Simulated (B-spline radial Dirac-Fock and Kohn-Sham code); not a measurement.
## Elastic scattering of 5 keV electrons by atomic meitnerium

Calculated with a radial atomic solver, using relativistic (Dirac) partial waves in the static field of the Dirac-Fock atom with Furness-McCarthy exchange, without polarisation or absorption potentials.

| θ (°) | dσ/dΩ (a₀²/sr) | Sherman function |
| --- | --- | --- |
| 0 | 290 | 0.000 |
| 1 | 260 | 0.000 |
| 2 | 192 | 0.000 |
| 3 | 125 | 0.000 |
| 5 | 47.0 | 0.000 |
| 7 | 19.4 | 0.000 |
| 10 | 6.89 | 0.003 |
| 15 | 2.15 | 0.008 |
| 20 | 0.991 | 0.004 |
| 25 | 0.550 | -0.017 |
| 30 | 0.338 | -0.044 |
| 40 | 0.162 | -0.021 |
| 50 | 0.0943 | 0.115 |
| 60 | 0.0540 | 0.177 |
| 70 | 0.0319 | -0.049 |
| 80 | 0.0273 | -0.346 |
| 90 | 0.0334 | -0.234 |
| 100 | 0.0382 | 0.010 |
| 110 | 0.0323 | 0.243 |
| 120 | 0.0171 | 0.520 |
| 130 | 0.00577 | 0.468 |
| 140 | 0.0153 | -0.456 |
| 150 | 0.0538 | -0.272 |
| 160 | 0.111 | -0.144 |
| 170 | 0.164 | -0.063 |
| 180 | 0.185 | 0.000 |

Q: What integrated cross sections go with this distribution?

A: The total elastic cross section is 5.64 a₀², the first transport cross section 0.582 a₀² and the second, weighted with (3/2) sin²θ, 0.697 a₀². The mean deflection is ⟨1 − cos θ⟩ = 0.103, and 4.1 % of the collisions scatter beyond 90°.

On this grid of angles the cross section has minima near 80°, 130°.
